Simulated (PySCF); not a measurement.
Isomers of C4H11As, mass 134.008 u with the commonest isotopes. Level of theory: PBE0-D3(BJ)/def2-SVP geometry optimisation, gas phase (PySCF 2.14.0). One conformer each, none proved a minimum here; rigid rotors.

Question: Order these by rotational constant B, smallest first.
A. `[CH3:1][CH:2]([CH3:3])[CH2:4][AsH2:5]` with C1–C2–C4–As5 176°, C2–C4–As5–H -162° and -70°
B. `CC(C)(C)[AsH2]`
C. `[CH3:1][CH2:2][CH2:3][AsH:4][CH3:5]` with C1–C2–C3–As4 64°, C2–C3–As4–C5 179°
D. `[CH3:1][CH2:2][C@H:3]([CH3:4])[AsH2:5]` with C1–C2–C3–C4 -63°, C2–C3–As5–H -45° and 47°
E. `[CH3:1][AsH:2][CH:3]([CH3:4])[CH3:5]` with C1–As2–C3–C4 74°

Answer: A (1370 MHz), D (1489 MHz), C (1605 MHz), B (1974 MHz), E (2166 MHz).

Question: Order these by rotational constant A, smallest first.
A. `[CH3:1][CH2:2][C@H:3]([CH3:4])[AsH2:5]` with C1–C2–C3–C4 -63°, C2–C3–As5–H -45° and 47°
B. `[CH3:1][CH2:2][CH2:3][AsH:4][CH3:5]` with C1–C2–C3–As4 64°, C2–C3–As4–C5 179°
C. `CC(C)(C)[AsH2]`
D. `[CH3:1][AsH:2][CH:3]([CH3:4])[CH3:5]` with C1–As2–C3–C4 74°

Answer: C (4386 MHz), D (4762 MHz), A (6163 MHz), B (7111 MHz).

Question: Order these by radius of gyration √(Σ m r²/M), smallest first.
A. `[CH3:1][AsH:2][CH:3]([CH3:4])[CH3:5]` with C1–As2–C3–C4 74°
B. `[CH3:1][CH:2]([CH3:3])[CH2:4][AsH2:5]` with C1–C2–C4–As5 176°, C2–C4–As5–H -162° and -70°
C. `[CH3:1][CH2:2][C@H:3]([CH3:4])[AsH2:5]` with C1–C2–C3–C4 -63°, C2–C3–As5–H -45° and 47°
D. `[CH3:1][CH2:2][CH2:3][AsH:4][CH3:5]` with C1–C2–C3–As4 64°, C2–C3–As4–C5 179°

Answer: A (1.538 Å), D (1.655 Å), C (1.748 Å), B (1.785 Å).

```
          SMILES  point group  Ia (u·Å²)  Ib (u·Å²)  Ic (u·Å²)      κ  μa (D)  μb (D)  μc (D)
CC[C@H](C)[AsH2]           C1      82.00     339.50     397.12  -0.91    1.18    0.07    0.01
       CCC[AsH]C           C1      71.07     314.91     347.96  -0.95    0.13    0.98    0.48
     C[AsH]C(C)C           C1     106.12     233.35     294.45  -0.70    0.38    0.78    0.78
    CC(C)C[AsH2]           C1      70.80     368.79     414.18  -0.95    0.91    0.61    0.06
  CC(C)(C)[AsH2]      near Cs     115.21     255.97     256.36  -1.00    1.08    0.02    0.33
```

Cost: 5 timed runs behind this (PBE0-D3(BJ)/def2-SVP geometry optimisation; inputs of 16 atoms) took 35 to 54 s of wall time each (median 42 s), on one thread (processor not recorded).
